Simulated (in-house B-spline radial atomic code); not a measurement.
## Ionising Fr8+ with different functionals

Computed with a radial B-spline atomic code at the basis-set limit: scalar-relativistic (spin-free X2C) Hamiltonian, Fermi nucleus of rms radius 5.6951 fm, spin-polarised at highest spin, spherical fractional occupations for the functionals, the average over the highest-spin determinants for Hartree-Fock. The ionisation energy is the difference of two self-consistent energies, [Xe] 4f14 5d10 6s1 → [Xe] 4f14 5d10, without Breit or QED terms; ε is the level of the shell that loses the electron (its least bound occupied spin orbital). There is no spin-orbit coupling in this Hamiltonian.

```csv
method,rung,ΔSCF (eV),-ε(6s) (eV)
Hartree-Fock,Hartree-Fock,120.57,120.83
HF fractional,Hartree-Fock,120.57,120.83
LDA VWN5,LDA,124.25,117.47
LDA PW92,LDA,124.24,117.45
LDA exchange-only,LDA,122.76,116.04
PBE,GGA,123.67,116.87
PBEsol,GGA,123.68,116.97
BLYP,GGA,123.90,117.01
RPBE,GGA,123.44,116.66
PW91,GGA,123.83,117.03
BP86,GGA,123.65,117.00
AM05,GGA,123.67,117.00
OLYP,GGA,123.60,116.82
TPSS,meta-GGA,123.05,116.44
SCAN,meta-GGA,122.98,116.92
r2SCAN,meta-GGA,122.91,116.82
revTPSS,meta-GGA,122.94,116.42
PBE0,global hybrid,123.11,118.11
B3LYP,global hybrid,123.64,118.17
TPSSh,global hybrid,122.88,116.97
BHandHLYP,global hybrid,122.84,119.45
r2SCAN0,global hybrid,122.67,118.18
B97-1,global hybrid,122.97,117.64
HSE06,range-separated hybrid,123.11,117.69
wB97X,range-separated hybrid,122.32,120.27
CAM-B3LYP,range-separated hybrid,123.58,119.96
LC-wPBE,range-separated hybrid,123.23,121.26
```

Among the functionals, which spreads more, the ΔSCF values or the orbital energies?

The orbital energies: ΔSCF values span about 1.93 eV and the orbital energies 5.21 eV.

How do they compare with the NIST value?

NIST lists 120 eV ± 2.2 (tabulated theory, ground level to ground level). Errors run from +0.57 to +4.25 eV; all lie within about twice that uncertainty, so the table can't rank the methods. Hartree-Fock also lacks correlation.

Time and hardware: 27 timed runs behind this needed 0.32 to 2.4 s of wall time each (median 0.56 s), on one thread (processor not recorded).
